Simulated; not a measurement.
The numbers below are computed, except where a source is named.
Fe V, 22 electrons, occupied as [Ar] 3d4 (the NIST ground configuration).

Level of theory: non-relativistic Kohn-Sham, TPSS, spin-polarised, spherical densities, point nucleus; open shells are filled with parallel spins first; meta-GGA in the generalised Kohn-Sham scheme (a radial shooting solver on a logarithmic mesh with Libxc functionals).

Energy parts (eV):
total: -34276.659
kinetic: 34252.620
electron-nucleus: -80237.781
Hartree: 13175.557
exchange-correlation: -1467.055

Orbitals (lengths in bohr, moments of r in powers of bohr; r(max) is where P^2 peaks):
orbital  occ.  eigenvalue (eV)   r(max)     <r^2>      <r>
1s up       1        -7007.769  0.03895  0.004684  0.05911
1s down     1        -7007.779  0.03895  0.004684  0.05911
2s up       1        -871.5350   0.2250   0.08592   0.2699
2s down     1        -869.2471   0.2248   0.08559   0.2694
2p up       3        -758.9664   0.1810   0.06892   0.2369
2p down     3        -757.1461   0.1807   0.06859   0.2364
3s up       1        -153.4638   0.7016    0.7370   0.8012
3s down     1        -148.0425   0.7015    0.7445   0.8050
3p up       3        -120.0588   0.7066    0.8047   0.8300
3p down     3        -114.6355   0.7070    0.8187   0.8366
3d up       4         -65.5720   0.6725     1.016   0.9090
3d down     0         -60.2663   0.6763     1.082   0.9350
4s up       0         -43.6101    1.910     4.914    2.092
4s down     0         -41.7344    1.933     5.037    2.118
4p up       0         -35.5456    2.119     6.066    2.320

The highest occupied level is 3d up at -65.572 eV. Virial ratio -V/T = 2.00070. The density falls to 0.001 e/bohr^3 at r = 2.49 bohr. The spin density at the nucleus is -0.899 e/bohr^3 (1s -0.031, 2s -1.907, 3s 1.039), a Fermi contact field of -47.1 T. For comparison, the ionisation energy in NIST's Atomic Spectra Database is 75.0 eV (semi-empirical). In exact Kohn-Sham theory the highest level is minus the ionisation energy, but local and semilocal functionals leave it too shallow, through self-interaction and a potential that decays too fast; potentials with the right tail come closer. The electron density at the nucleus is 1.192e+04 e/bohr^3. Spin moment in Bohr magnetons: 4. Summed over all electrons, <r^2> = 11.01 bohr^2, which gives a Langevin (diamagnetic) susceptibility term of -8.72 x 10^-6 cm^3/mol.

The run behind this took 0.12 s on one thread of Intel Xeon Platinum 8559C. The host was shared with other jobs, which can slow a run.
